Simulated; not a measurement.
Candidate structures and what became of them. [TiCl3(OSiH3)]+. Multiplicity 2 throughout.

Atoms are numbered as in this force-field geometry, which each start damages in one way:

```xyz
9

Ti    -0.9289     0.9204     0.7108
Cl    -0.7563     3.0438     0.8389
Cl    -0.4833     0.1827     2.6523
Cl    -2.9768     0.4557     0.3889
O      0.0896     0.2141    -0.4420
Si     1.0778    -0.9795    -0.9439
H      2.1927    -1.0107     0.0184
H      1.5159    -0.6155    -2.2977
H      0.2694    -2.2109    -0.9257
```
Charge +1, spin multiplicity 2.

Level of theory: PBE0/def2-TZVP, unrestricted.

```csv
,start,first stationary point,final structure,point group,ΔE (kcal/mol)
A,bond Si6-H8 stretched by 0.9 A,minimum,"lost Ti–Si (bonds: 3 Cl–Ti, 3 H–Si, 1 O–Si, 1 O–Ti); against B: O–Ti 1.88 against 1.70 Å; Cl–Ti 2.13/2.15 against 2.13/2.27 Å; sorted bond angles differing by up to 39°, perhaps another electronic state",Cs,3.9
B,"every atom displaced at random, sigma 0.40 A",very flat minimum,"lost Ti–Si (bonds: 3 Cl–Ti, 3 H–Si, 1 O–Si, 1 O–Ti)",C1,0.0
C,all coordinates scaled by 1.25,minimum,"lost Ti–Si (bonds: 3 Cl–Ti, 3 H–Si, 1 O–Si, 1 O–Ti); against B: O–Ti 1.88 against 1.70 Å; Cl–Ti 2.13/2.15 against 2.13/2.27 Å; sorted bond angles differing by up to 39°, perhaps another electronic state",Cs,3.9
```

ΔE is the electronic energy of the final structure above the lowest one found. Bonds are judged by distance (1.2 times the sum of covalent radii, 1.32 for bridging hydrogen, 1.5 where pieces are held stiffly; atoms across a flat four-ring of two O, N, S or halogen bridges, and doubly bridged s-block atoms, are not joined). The lost Ti–Si is not a chemical bond: it is the contact across the Ti–O–Si bridge, which falls within this distance limit in the force-field geometry. All three starts return to the intact siloxide. These are local relaxations, not a global search.
The multiplicity was held at 2; other spin states were not compared, and one may lie lower.
